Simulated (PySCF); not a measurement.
What each rung costs, and what it gives

Saddle point of CH8FNSi, singlet (CH₇NSi ([CH3][SiH2][NH2]) + HF → SiNH₄F ([NH2][SiH2][F]) + CH₄; bonds formed: Si1–F7, C2–H6; bonds broken: Si1–C2, H6–F7), PBE0-D4/def2-TZVP structure:

```
12
angstrom
Si -0.1428 0.6747 0.2798
C 0.5837 -1.2802 0.5514
H -0.9972 1.0189 1.4368
H 1.2148 1.1778 0.6702
N -0.2623 1.3736 -1.2572
H -0.6418 -1.0503 0.0896
F -1.6467 -0.5027 -0.2850
H 0.8725 -1.1291 1.5917
H 1.4504 -1.2353 -0.1050
H 0.1890 -2.3058 0.4930
H 0.4285 2.0185 -1.5971
H -1.0481 1.2402 -1.8680
```

Barriers are electronic and count from the start structure reached by relaxing down the imaginary mode.

PySCF 2.14 with density fitting (its default auxiliary sets; JK sets also for MP2 and CCSD(T)); basis: as named in each row; cores frozen in the correlated methods. B3LYP uses VWN-RPA correlation. Extrapolation: Hartree–Fock as exp(−7.88 √X), correlation as X^−2.97.

Times are rough, for one single point on 4 threads of a shared host (AMD EPYC 9R45).

The estimate by CCSD(T) at an estimated basis limit (MP2 extrapolated from triple and quadruple zeta, plus CCSD(T) − MP2 in triple zeta) is 173.0 kJ/mol.

```tsv
method	basis	time (s)	barrier (kJ/mol)	method less estimate
HF	STO-3G	under 1	408.9	236.0
B3LYP-D4	6-31G	2	179.7	6.7
PBE0-D4	def2-SVP	3	156.9	-16.1
PBE-D4	def2-SVP	4	137.0	-36.0
MP2	def2-QZVPP	4	167.6	-5.4
SPW92	def2-TZVPP	6	121.4	-51.5
BHLYP-D4	def2-TZVPP	7	186.6	13.6
PBE0-D4	def2-TZVPP	7	161.7	-11.2
B3LYP-D4	def2-TZVPP	8	171.3	-1.7
PBE-D4	def2-TZVPP	8	146.8	-26.2
r2SCAN-D4	def2-TZVPP	16	150.9	-22.1
CCSD(T)	def2-SVP	46	186.1	13.1
wB97M-V	def2-TZVPP	240	161.8	-11.2
CCSD(T)	def2-TZVPP	400	175.3	2.3
```

All methods are single points on the PBE0-D4 structures.

No T1 diagnostic of these runs exceeds 0.012.

Labels in which every atom is bracketed show which atoms are joined, not bond orders.
